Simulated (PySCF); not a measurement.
PySCF input (M06-2X/def2-TZVPD):

```python
from pyscf import gto, scf, dft

mol = gto.M(
    atom='''
    Sb   -0.33499307   -0.17820561    0.48278344
    Cl   -0.34556622    1.85082420   -0.72811364
    Cl    1.35054544   -1.31620737   -0.72023668
    ''',
    basis='def2-tzvpd',
    ecp='def2-tzvp',
    charge=1,
    spin=0,
    verbose=4,
)

mf = dft.RKS(mol, xc='m062x').density_fit(auxbasis='def2-universal-jkfit')
mf.grids.level = 4
mf.conv_tol = 1e-9
mf.max_cycle = 100
mf.max_memory = 1500
mf.kernel()
if not mf.converged:
    mf = mf.newton()
    mf.kernel(mf.make_rdm1())
mf.analyze()
```

Output:

```
ECP def2-tzvp not found for  Cl
PySCF version 2.14.0

[INPUT] verbose = 4
[INPUT] num. atoms = 3
[INPUT] num. electrons = 56
[INPUT] charge = 1
[INPUT] spin (= nelec alpha-beta = 2S) = 0
[INPUT] symmetry False subgroup None
[INPUT] Mole.unit = angstrom
[INPUT] Symbol           X                Y                Z      unit          X                Y                Z       unit  Magmom
[INPUT]  1 Sb    -0.334993070000  -0.178205610000   0.482783440000 AA   -0.633045155927  -0.336759796761   0.912328479075 Bohr   0.0
[INPUT]  2 Cl    -0.345566220000   1.850824200000  -0.728113640000 AA   -0.653025513701   3.497550842717  -1.375935367160 Bohr   0.0
[INPUT]  3 Cl     1.350545440000  -1.316207370000  -0.720236680000 AA    2.552161000380  -2.487271452434  -1.361050070066 Bohr   0.0

nuclear repulsion = 217.698425952488
number of shells = 50
number of NR pGTOs = 241
number of NR cGTOs = 148
basis = def2-tzvpd
ecp = def2-tzvp

******** <class 'pyscf.df.df_jk.DFRKS'> ********
method = DFRKS
initial guess = minao
damping factor = 0
level_shift factor = 0
DIIS = <class 'pyscf.scf.diis.CDIIS'>
diis_start_cycle = 1
diis_space = 8
diis_damp = 0
SCF conv_tol = 1e-09
SCF conv_tol_grad = None
SCF max_cycles = 100
direct_scf = False
XC library pyscf.dft.libxc version 7.1.2
    S. Lehtola, C. Steigemann, M. J. T. Oliveira, and M. A. L. Marques,  SoftwareX 7, 1–5 (2018)
XC functionals = m062x
    Y. Zhao and D. G. Truhlar,  Theor. Chem. Acc. 120, 215 (2008)
    Y. Zhao and D. G. Truhlar,  Theor. Chem. Acc. 120, 215 (2008)
radial grids:
    Treutler-Ahlrichs [JCP 102, 346 (1995); DOI:10.1063/1.469408] (M4) radial grids

becke partition: Becke, JCP 88, 2547 (1988); DOI:10.1063/1.454033
pruning grids: <function nwchem_prune>
grids dens level: 4
symmetrized grids: False
atomic radii adjust function: <function treutler_atomic_radii_adjust>
small_rho_cutoff = 0
Set gradient conv threshold to 3.16228e-05
Initial guess from minao.
tot grids = 89512
******** <class 'pyscf.df.df.DF'> ********
auxbasis = def2-universal-jkfit
init E= -1122.19171538201
  HOMO = -0.681634836399899  LUMO = -0.642103314090892  gap/eV = 1.07571
cycle= 1 E= -1158.84496804516  delta_E= -36.7  |g|= 2.72  |ddm|= 15.4
  HOMO = -0.338016044924643  LUMO = -0.168005558784493  gap/eV = 4.62622
cycle= 2 E= -1158.83860432451  delta_E= 0.00636  |g|= 2.78  |ddm|= 5.98
  HOMO = -0.549837714883722  LUMO = -0.341884980344133  gap/eV = 5.65868
[...]
cycle= 12 E= -1160.32739358543  delta_E= -7.41e-11  |g|= 6.77e-06  |ddm|= 2.52e-05
  HOMO = -0.588953621591333  LUMO = -0.349679637648138  gap/eV = 6.51098
Extra cycle  E= -1160.32739358543  delta_E= -3.18e-12  |g|= 7.3e-06  |ddm|= 1.45e-05
converged SCF energy = -1160.32739358543
**** SCF Summaries ****
Total Energy =                       -1160.327393585434493
Nuclear Repulsion Energy =             217.698425952488037
One-electron Energy =                -2111.463497822223871
Two-electron Energy =                  733.437678284301569
Two-electron Coulomb Energy =          808.985998658657650
DFT Exchange-Correlation Energy =      -75.548320374356081
HOMO-LUMO gap [eV] =                     6.510976741621564
**** MO energy ****
MO #1   energy= -102.865085626762  occ= 2
MO #2   energy= -102.865070039673  occ= 2
MO #3   energy= -10.0260422134086  occ= 2
MO #4   energy= -10.0260276004752  occ= 2
MO #5   energy= -7.7464659668972   occ= 2
MO #6   energy= -7.74645505043671  occ= 2
MO #7   energy= -7.74377615690422  occ= 2
MO #8   energy= -7.7437597952706   occ= 2
MO #9   energy= -7.74253510162698  occ= 2
MO #10  energy= -7.74251773335673  occ= 2
MO #11  energy= -6.29743320755965  occ= 2
MO #12  energy= -4.50178600214729  occ= 2
MO #13  energy= -4.49343049419153  occ= 2
MO #14  energy= -4.48939974700786  occ= 2
MO #15  energy= -1.78322061385205  occ= 2
MO #16  energy= -1.78056896025559  occ= 2
MO #17  energy= -1.77702473989799  occ= 2
MO #18  energy= -1.77250507911389  occ= 2
MO #19  energy= -1.76934684187572  occ= 2
MO #20  energy= -1.13896722051579  occ= 2
MO #21  energy= -1.11589736964881  occ= 2
MO #22  energy= -0.853656201823142 occ= 2
MO #23  energy= -0.668182139802065 occ= 2
MO #24  energy= -0.639831884299816 occ= 2
MO #25  energy= -0.622863661083735 occ= 2
MO #26  energy= -0.596590936758449 occ= 2
MO #27  energy= -0.589800289122842 occ= 2
MO #28  energy= -0.588953621591333 occ= 2
MO #29  energy= -0.349679637648138 occ= 0
MO #30  energy= -0.249618470063312 occ= 0
MO #31  energy= -0.246936531890819 occ= 0
MO #32  energy= -0.14520110175108  occ= 0
MO #33  energy= -0.0941969344805201 occ= 0
MO #34  energy= -0.0874503881710392 occ= 0
MO #35  energy= -0.0840770942744806 occ= 0
MO #36  energy= -0.0824872287651737 occ= 0
MO #37  energy= -0.0813982175325238 occ= 0
MO #38  energy= -0.07859361785934  occ= 0
MO #39  energy= -0.0692407665436014 occ= 0
MO #40  energy= -0.0540530499314921 occ= 0
MO #41  energy= -0.0408142846342148 occ= 0
MO #42  energy= -0.0328886642947009 occ= 0
MO #43  energy= -0.00888300549034404 occ= 0
MO #44  energy= -0.00686719723792184 occ= 0
MO #45  energy= 0.0037757433110352 occ= 0
MO #46  energy= 0.0136449397149773 occ= 0
MO #47  energy= 0.0331381931861386 occ= 0
MO #48  energy= 0.0374044884217324 occ= 0
MO #49  energy= 0.0709923932002314 occ= 0
MO #50  energy= 0.0712229707496242 occ= 0
MO #51  energy= 0.0754372652369455 occ= 0
MO #52  energy= 0.0851046208704815 occ= 0
MO #53  energy= 0.0910166457441343 occ= 0
MO #54  energy= 0.0965659829200324 occ= 0
MO #55  energy= 0.102200527149634  occ= 0
MO #56  energy= 0.110477693663705  occ= 0
MO #57  energy= 0.139584646422784  occ= 0
MO #58  energy= 0.177003593147965  occ= 0
MO #59  energy= 0.182019649669577  occ= 0
MO #60  energy= 0.190695295759563  occ= 0
MO #61  energy= 0.199673538246137  occ= 0
MO #62  energy= 0.239443461747116  occ= 0
MO #63  energy= 0.24406113085891   occ= 0
MO #64  energy= 0.26231103490139   occ= 0
MO #65  energy= 0.336892516373456  occ= 0
MO #66  energy= 0.346357711844472  occ= 0
MO #67  energy= 0.368985408332874  occ= 0
MO #68  energy= 0.370535379730694  occ= 0
MO #69  energy= 0.398082634168789  occ= 0
MO #70  energy= 0.41901317283373   occ= 0
MO #71  energy= 0.447906413056525  occ= 0
MO #72  energy= 0.450723092382025  occ= 0
MO #73  energy= 0.452149592630066  occ= 0
MO #74  energy= 0.456411979322522  occ= 0
MO #75  energy= 0.475983093543548  occ= 0
MO #76  energy= 0.485674246755085  occ= 0
MO #77  energy= 0.490655020506452  occ= 0
MO #78  energy= 0.503777183363045  occ= 0
MO #79  energy= 0.548215600379552  occ= 0
MO #80  energy= 0.579910777721053  occ= 0
MO #81  energy= 0.597950486088207  occ= 0
MO #82  energy= 0.621080633768181  occ= 0
MO #83  energy= 0.641400402315017  occ= 0
MO #84  energy= 0.649842864181185  occ= 0
MO #85  energy= 0.689148593956888  occ= 0
MO #86  energy= 0.694482418971645  occ= 0
MO #87  energy= 0.730560501215741  occ= 0
MO #88  energy= 0.740151307828959  occ= 0
MO #89  energy= 0.760690160256833  occ= 0
MO #90  energy= 0.768589217346192  occ= 0
MO #91  energy= 1.07595763184578   occ= 0
MO #92  energy= 1.08444977416757   occ= 0
MO #93  energy= 1.10606045243291   occ= 0
MO #94  energy= 1.11966835471096   occ= 0
MO #95  energy= 1.15657985727714   occ= 0
MO #96  energy= 1.17458470416728   occ= 0
MO #97  energy= 1.1932677949851    occ= 0
MO #98  energy= 1.75264042669295   occ= 0
MO #99  energy= 1.75573033133848   occ= 0
MO #100 energy= 1.76013194268411   occ= 0
MO #101 energy= 1.76646112305088   occ= 0
MO #102 energy= 1.78462501369141   occ= 0
MO #103 energy= 1.80170642730538   occ= 0
MO #104 energy= 1.80498580107657   occ= 0
MO #105 energy= 1.81022053364811   occ= 0
MO #106 energy= 1.83478895384259   occ= 0
MO #107 energy= 1.84801170393358   occ= 0
[...]
```

This state (charge 1, singlet) is run at the relaxed geometry of the species with charge 0 and multiplicity 2.
